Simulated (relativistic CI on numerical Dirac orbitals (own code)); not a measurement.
**What each ingredient does to the levels of Md56+**

Base calculation: Dirac-Coulomb-Breit CI, KLI orbitals optimised for each configuration, QED by a radiative potential, unscaled Slater integrals.

CI space (outside the closed core [Ar] 3d10): 4s2.4p6.4d9, 4s2.4p6.4d8.4f, 4s2.4p5.4d10, 4s2.4p5.4d9.4f, 4s.4p6.4d10, 4s.4p6.4d9.4f, 4s2.4p6.4d8.5s, 4s2.4p6.4d7.4f.5s, 4s2.4p6.4d8.5p, 4s2.4p5.4d9.5s, 4s2.4p6.4d8.5f, 4s2.4p6.4d7.5s.5p, 4p6.4d10.4f, 4s2.4p5.4d9.5d, 4s.4p6.4d9.5s, 4s2.4p6.4d8.6p, 4p6.4d10.5p, 4p6.4d9.4f2, 4p6.4d8.4f3, 4p5.4d10.4f2, 4p5.4d9.4f3, 4p6.4d8.4f2.5s, 4p6.4d10.5s, 4p5.4d10.4f.5s, 4p6.4d9.5s2, 4p6.4d8.4f.5s2, 4p5.4d10.5s2, 4p5.4d9.4f.5s2. Double excitations out of closed p, d and f shells are left out; levels of such configurations are missing from the list, as are those of other unlisted configurations, and high levels can miss mixing partners. These lack a partner that the ground configuration has and come out too high: 4s2.4p6.4d8.5p, 4s2.4p5.4d9.5s, 4s2.4p6.4d8.5f, 4s2.4p5.4d9.5d, 4s2.4p6.4d8.6p.

Variants: (1) P86 correlation estimate; (2) Breit term removed; (3) configuration mixing switched off. Shifts of the energy above 4s2.4p6.4d9 2D_5/2, in eV, for the lowest level and the first level of each name with at least 55 % of one term (blank where a level changes its place among those of its configuration and J or its character, or is not in the variant):

| Level | Base | Δ(1) | Δ(2) | Δ(3) |
| --- | --- | --- | --- | --- |
| 4s2.4p6.4d9 2D_5/2 | 0.000 | 0.000 | 0.000 | 0.000 |
| 4s2.4p6.4d9 2D_3/2 | 89.357 | -0.002 | +1.392 | -0.327 |
| 4s2.4p6.4d8.4f 4I°_15/2 | 351.959 | +2.476 | +2.599 | -2.002 |
| 4s2.4p6.4d8.4f 4H°_13/2 | 355.591 | +2.476 | +2.409 | -1.937 |
| 4s2.4p6.4d8.4f 4F°_3/2 | 408.134 | +2.466 | +2.266 | -2.161 |
| 4s2.4p6.4d8.4f 4I°_11/2 | 415.585 | +2.476 | +2.939 | -1.995 |
| 4s2.4p6.4d8.4f 2K°_13/2 | 419.199 | +2.476 | +3.278 | -2.002 |
| 4s2.4p6.4d8.4f 2I°_11/2 | 432.684 | +2.476 | +2.910 | -1.986 |
| 4s2.4p6.4d8.4f 4I°_13/2 | 441.356 | +2.476 | +3.844 | -1.988 |
| 4s2.4p6.4d8.4f 2K°_15/2 | 445.368 | +2.476 | +4.229 | -2.004 |

At this charge energies of transitions that change n are usually good to better than 1 %, and those within a shell (Δn = 0) to a few per cent.

Ionisation energy from the two ground configurations alone: base 3591.88 eV; P86 correlation estimate 3594.26 eV; Breit term removed 3594.57 eV. The NIST ASD value (theoretical) is 3592 eV.

LS names give the leading component of a level, which can be under half, so a name can repeat, a term be missing and a line seem to break the LS rules.

Cost: 4 timed runs behind this took 6 to 6.9 s of wall time each, on one thread of AMD EPYC 7B13 (Zen 3). The hosts were shared with other jobs.
